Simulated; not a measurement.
Reactions of `S[SiH](Cl)[O][GaH2]`.

Program: an electronic-structure code. Geometries: PBE0-D4/def2-TZVP. ΔE: electronic, gas phase. CBS: MP2 limit from def2 TZ/QZ plus the TZ coupled-cluster correction, frozen cores. This one scheme is used for every species. DFT in def2-TZVPP. For Ga, Ge outer-core shells are correlated without core-valence functions, which leaves a few kJ/mol of doubt a bond. Scalar relativity is left out up to krypton. Each species was taken in one conformer, which may not be the lowest.

```tsv
reaction	CCSD(T)/CBS(def2) (eV)
`S[SiH](Cl)[O][GaH2]` + `[F][GeH3]` → `[F][GeH2][GaH2]` + `O[SiH](S)Cl`	0.65
`S[SiH](Cl)[O][GaH2]` + NH₃ → `N[SiH](S)Cl` + `[OH][GaH2]`	?
`S[SiH](Cl)[O][GaH2]` + `[OH][AlH2]` → `[AlH2][O][GaH2]` + `O[SiH](S)Cl`	0.13
`S[SiH](Cl)[O][GaH2]` + NH₃ → `[NH2][GaH2]` + `O[SiH](S)Cl`	0.40
`S[SiH](Cl)[O][GaH2]` + CH₃NH₂ → `CN[SiH](S)Cl` + `[OH][GaH2]`	0.59
```

**Question.** Fill in the missing values. (An estimate is asked.)

**Answer.** The calculation gave: `S[SiH](Cl)[O][GaH2]` + NH₃ → `N[SiH](S)Cl` + `[OH][GaH2]`: +0.66 eV.

Largest T1 diagnostic: 0.015, for `[OH][GaH2]`.

Wall times of runs on species here (4 to 11 atoms): PBE0-D4/def2-TZVPP single point (12 runs), 0.45 to 4.9 s each; PBE0-D4/def2-TZVP vibrational analysis (11 runs), 7.5 s to 2.6 min each. They ran on 2 to 4 threads of various AMD EPYC and Arm Neoverse processors (where recorded). Some hosts were shared, so the times are rough. The program was a development build.
